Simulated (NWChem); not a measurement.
System: C$_{2}$H$_{6}$BN; SMILES of its parts B.N#CC

```xyz
10

B      1.9279     0.1310     0.8870
H      2.3917    -1.0109     0.8650
H      2.5818     0.9150     0.1960
H      1.7629     0.5459     2.0360
C     -1.8190    -0.1234    -0.8369
C     -0.5050    -0.0272    -0.2312
N      0.5522     0.0444     0.2559
H     -2.1316    -1.1847    -0.9107
H     -1.8082     0.3130    -1.8563
H     -2.5667     0.4230    -0.2272
```
Atoms are numbered in this order, from 1.

All runs: NWChem. Pople sets run with spherical d functions. Structure relaxed at the PBE-D3(BJ)/def2-SVP level. Vertical excitations in the gas phase; the lowest state need not have the same character in each row.

For level B3LYP/6-31+G*, full TDDFT:

- lowest excitation, singlet (eV): 5.38
- orbital gap (eV): 6.60

Q: What are these values for level PBE/6-31+G*, full TDDFT?

A: The lowest excitation, singlet (eV) is 4.88. The orbital gap (eV) comes out as 4.88.
